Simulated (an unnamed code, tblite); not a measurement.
Cost and result up the ladder for MgMe(SMe) (C₂H₆MgS) (10 atoms). The state is a singlet with charge 0. Geometry: PBE-D4/def2-SVP.

Cartesian coordinates in Å:
```
Mg -0.413 0.160 -0.789
C -2.224 -0.823 -1.185
H -3.029 -0.498 -0.493
H -2.124 -1.925 -1.083
H -2.576 -0.619 -2.219
S 1.585 1.296 -0.392
C 2.096 0.684 1.277
H 1.286 0.751 2.029
H 2.926 1.333 1.619
H 2.472 -0.358 1.237
```

The unnamed code on 4 threads of Intel Xeon on a shared host; xTB runs through tblite. Times are rough, summed over both states, and most runs start from the orbitals of an earlier one. PBE0-D4/def2-TZVP serves as the yardstick here, not as an exact answer. The other state is a doublet.

The xTB rows come from tblite. HOMO above LUMO, or a gap near zero within one spin, warns that the state may not be the lowest or that an electron is smeared out.

Raw xTB energies of ions are shifted by several eV.

| level | functions | wall time | vertical IE (eV) | difference from PBE0-D4/def2-TZVP (eV) | remarks |
| --- | --- | --- | --- | --- | --- |
| GFN1-xTB | 33 | – | 13.50 | 5.07 | – |
| GFN2-xTB | 32 | – | 12.15 | 3.71 | – |
| PBE-D4/def2-TZVP | 167 | 12 s | 8.20 | -0.23 | gap within one spin near zero (+1 doublet) |
| PBE0-D4/def2-TZVP | 167 | 18 s | 8.43 | 0.00 | – |
| r2SCAN-D4/def2-TZVP (with forces) | 167 | 19 s | 8.28 | -0.15 | – |
